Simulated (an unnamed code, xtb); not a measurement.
# Two structures of F2H4In2

We compare X, a singlet given by its coordinates, with Y, a singlet given by its coordinates. Both are gas-phase species (loosely bound parts included), relaxed with PBE0-D4/def2-SVP.

X (Å):

```xyz
8

F    -0.2349   -0.5120   -0.0003
F     1.2838   -1.9595    1.0460
In    2.0374   -0.2828   -0.6762
In   -0.2306    1.2708    1.3166
H     0.4533   -1.5458    0.7454
H    -0.5014    0.5706    2.8636
H    -1.1488    2.4116    0.4118
H     1.5493    1.3104    0.8587
```

Close contacts (Å): F1–In3 2.38, F1–In4 2.22, F2–In3 2.52, In3–In4 3.40, F2–H5 0.98, In3–H5 2.48, In3–H8 2.27, In4–H6 1.72, In4–H7 1.72, In4–H8 1.84.

Y (Å):

```xyz
8

F    -0.8277    0.1493    1.0141
F     0.8270   -0.1493   -1.0146
In    0.1378    1.6815   -0.1351
In   -0.1378   -1.6815    0.1350
H    -1.0635    2.2644   -1.2006
H     1.4316    2.2225    0.8406
H     1.0639   -2.2632    1.2009
H    -1.4313   -2.2238   -0.8403
```

Close contacts (Å): F1–In3 2.14, F1–In4 2.14, F2–In3 2.14, F2–In4 2.14, In3–H5 1.71, In3–H6 1.71, In4–H7 1.71, In4–H8 1.71.

Estimate E(Y) − E(X) at the level CCSD(T)/def2-SVP + ΔMP2/def2-TZVPP.

Calculated at CCSD(T)/def2-SVP + ΔMP2/def2-TZVPP: E(Y) − E(X) = −23.1 kJ/mol, so structure Y lies lower.

How the difference moves with the method:

```json
{"level": "PBE0-D4/def2-SVP", "geometry": "PBE0-D4/def2-SVP", "E(Y) − E(X) (kJ/mol)": "−27.1", "departure from the last row (kJ/mol)": "−4.0", "job, with rough time for the two": "optimisation, 51 s"}
{"level": "HF/def2-SVP", "geometry": "PBE0-D4/def2-SVP", "E(Y) − E(X) (kJ/mol)": "−88.6", "departure from the last row (kJ/mol)": "−65.5", "job, with rough time for the two": "part of the CCSD(T) run"}
{"level": "MP2/def2-SVP", "geometry": "PBE0-D4/def2-SVP", "E(Y) − E(X) (kJ/mol)": "−75.2", "departure from the last row (kJ/mol)": "−52.2", "job, with rough time for the two": "part of the CCSD(T) run"}
{"level": "CCSD(T)/def2-SVP", "geometry": "PBE0-D4/def2-SVP", "E(Y) − E(X) (kJ/mol)": "−62.6", "departure from the last row (kJ/mol)": "−39.6", "job, with rough time for the two": "single point"}
{"level": "CCSD(T)/def2-SVP + ΔMP2/def2-TZVPP", "geometry": "PBE0-D4/def2-SVP", "E(Y) − E(X) (kJ/mol)": "−23.1", "departure from the last row (kJ/mol)": "", "job, with rough time for the two": "single point, 23 s"}
```

The levels shown agree on the order. The largest departure from CCSD(T)/def2-SVP + ΔMP2/def2-TZVPP is that of HF/def2-SVP, 65.5 kJ/mol. Levels run at GFN2-xTB geometries aren't shown. The last row adds to CCSD(T) the change of the MP2 difference between the two basis sets, here +39.6 kJ/mol, a large step that makes the value less sure.

With harmonic frequencies from PBE0-D4/def2-SVP (ideal gas, rigid rotor, one conformer each, 298.15 K, 1 atm): on the last row, ΔE + ΔZPE = −31.6, ΔH = −32.6, ΔG = −24.0 kJ/mol.

The correlated steps freeze 10 core orbitals; the filled d shell of In is correlated, in a basis made for valence electrons. Atoms past krypton carry core potentials in the def2 sets and no spin–orbit term is included. Mirror images aren't counted in ΔG. Programs: unnamed code; the last row on 2 threads of AMD EPYC 9R45 96-Core Processor (Zen 5) on a shared host.

Timing: 14 timed runs behind this (inputs of 8 atoms), on 2 threads of AMD EPYC 9R45 (Zen 5). The machines were shared with other jobs. The unnamed code was a development build.
